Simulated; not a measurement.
The numbers below are computed, except where a source is named.
Species: Am. Configuration: [Rn] 5f7 7s2 (the NIST ground configuration).

Code: a radial shooting solver on a logarithmic mesh with Libxc functionals. Model: non-relativistic Kohn-Sham, LDA (Slater exchange, Perdew-Wang correlation), spin-polarised, spherical densities, point nucleus; open shells are filled with parallel spins first (spin-orbit coupling, left out, can overturn this in heavy ions); relativity is left out, which matters for an element this heavy.

Energy parts (eV):
part                       energy
total                  -753480.22
kinetic                 753278.17
electron-nucleus      -1788123.80
Hartree                 293576.22
exchange-correlation    -12210.82

Orbitals (lengths in bohr, moments of r in powers of bohr; <r^-3> diverges for s and p1/2):
| orbital | occ. | eigenvalue (eV) | <r> | <r^-3> | <r^4> |
|---|---|---|---|---|---|
| 1s up | 1 | -107317.8 | 0.01592 | - | 2.884e-07 |
| 1s down | 1 | -107317.8 | 0.01592 | - | 2.884e-07 |
| 2s up | 1 | -18733.14 | 0.06655 | - | 0.00004488 |
| 2s down | 1 | -18733.03 | 0.06655 | - | 0.00004488 |
| 2p up | 3 | -18148.67 | 0.05608 | 31090 | 0.00002775 |
| 2p down | 3 | -18148.60 | 0.05608 | 31090 | 0.00002774 |
| 3s up | 1 | -4766.902 | 0.1653 | - | 0.001430 |
| 3s down | 1 | -4765.898 | 0.1653 | - | 0.001430 |
| 3p up | 3 | -4478.006 | 0.1566 | 7086 | 0.001235 |
| 3p down | 3 | -4477.071 | 0.1566 | 7087 | 0.001235 |
| 3d up | 5 | -3936.474 | 0.1355 | 1294 | 0.0007826 |
| 3d down | 5 | -3935.756 | 0.1355 | 1295 | 0.0007824 |
| 4s up | 1 | -1217.812 | 0.3509 | - | 0.02710 |
| 4s down | 1 | -1217.251 | 0.3509 | - | 0.02706 |
| 4p up | 3 | -1082.947 | 0.3497 | 1857 | 0.02766 |
| 4p down | 3 | -1082.364 | 0.3496 | 1857 | 0.02762 |
| 4d up | 5 | -830.5907 | 0.3446 | 312.9 | 0.02825 |
| 4d down | 5 | -829.9418 | 0.3445 | 312.9 | 0.02819 |
| 4f up | 7 | -479.5014 | 0.3288 | 81.99 | 0.02755 |
| 4f down | 7 | -478.6126 | 0.3286 | 82.00 | 0.02743 |
| 5s up | 1 | -264.1466 | 0.7185 | - | 0.4644 |
| 5s down | 1 | -260.5877 | 0.7168 | - | 0.4605 |
| 5p up | 3 | -210.9012 | 0.7473 | 455.7 | 0.5582 |
| 5p down | 3 | -207.1937 | 0.7454 | 459.5 | 0.5535 |
| 5d up | 5 | -117.2690 | 0.8259 | 64.18 | 0.8996 |
| 5d down | 5 | -113.2874 | 0.8240 | 64.78 | 0.8964 |
| 5f up | 7 | -10.8352 | 1.192 | 8.624 | 6.349 |
| 5f down | 0 | -7.0445 | 1.239 | 8.314 | 8.742 |
| 6s up | 1 | -37.0462 | 1.620 | - | 12.49 |
| 6s down | 1 | -34.3185 | 1.650 | - | 13.59 |
| 6p up | 3 | -22.4190 | 1.833 | 69.10 | 21.83 |
| 6p down | 3 | -20.2505 | 1.884 | 63.56 | 24.77 |
| 7s up | 1 | -3.4511 | 4.660 | - | 928.2 |
| 7s down | 1 | -3.2463 | 4.804 | - | 1047 |

The highest occupied level is 7s down at -3.246 eV. The configuration is held as typed, so some empty levels lie below it. Summed over all electrons, <r^2> = 109.4 bohr^2, which gives a Langevin (diamagnetic) susceptibility term of -86.6 x 10^-6 cm^3/mol. The electron density at the nucleus is 6.187e+05 e/bohr^3. Virial ratio -V/T = 2.00027. The spin density at the nucleus is 0.378 e/bohr^3 (1s 0.003, 2s -0.486, 3s -0.744, 4s -0.263, 5s -3.828, 6s 5.072, 7s 0.624).

Run time: the run behind this took 0.32 s of wall time on one thread (processor not recorded).
